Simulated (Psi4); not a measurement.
Input for Psi4:
```
memory 2 GB

molecule mol {
1 1
O    -0.341805    0.101021   -1.687045
C    -0.131217    0.040980   -0.583260
S     0.275850   -0.094739    0.974709
H    -0.891865    0.461767    1.400571
}

set {
  basis aug-pcseg-1
  reference rks
}

energy('r2scan')
print_variables()
```

### Question
What does this run give for the nuclear repulsion energy, total energy, number of basis functions?

### Answer

```json
{
 "nuclear_repulsion_energy": "87.7584 Eh",
 "total_energy": "-511.659307 Ha",
 "number_of_basis_functions": "82"
}
```
